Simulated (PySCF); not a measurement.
The PySCF input:
```python
from pyscf import gto, scf, dft

mol = gto.Mole()
mol.atom = '''
    Te   -0.012130    0.007173    0.048294
    F    -0.147243    1.813877    1.048779
    F     0.214412   -1.520239   -1.226915
    F    -0.480091   -1.442913    1.448890
    F     0.483005    1.107832   -1.549785
'''
mol.basis = '3-21g'
mol.charge = 0
mol.spin = 2
mol.verbose = 5
mol.build()

mf = dft.UKS(mol)
mf.xc = 'pbe'
mf.kernel()
mf.analyze()
```

Q: What does this run give for the number of basis functions, nuclear repulsion energy, total energy, dipole moment, <S^2>, HOMO energy?

A: 
| Item | Value |
|---|---|
| number of basis functions | 67 |
| nuclear repulsion energy | 567.9053 Eh |
| total energy | -6981.4655 Eh |
| dipole moment | 0.55 D |
| <S^2> | 2.002 |
| HOMO energy | -6.05 eV |

These values belong to the triplet set by `mol.spin = 2`, an excited state: the ground state of TeF4 is a closed-shell singlet. The HOMO is that of the alpha electrons.
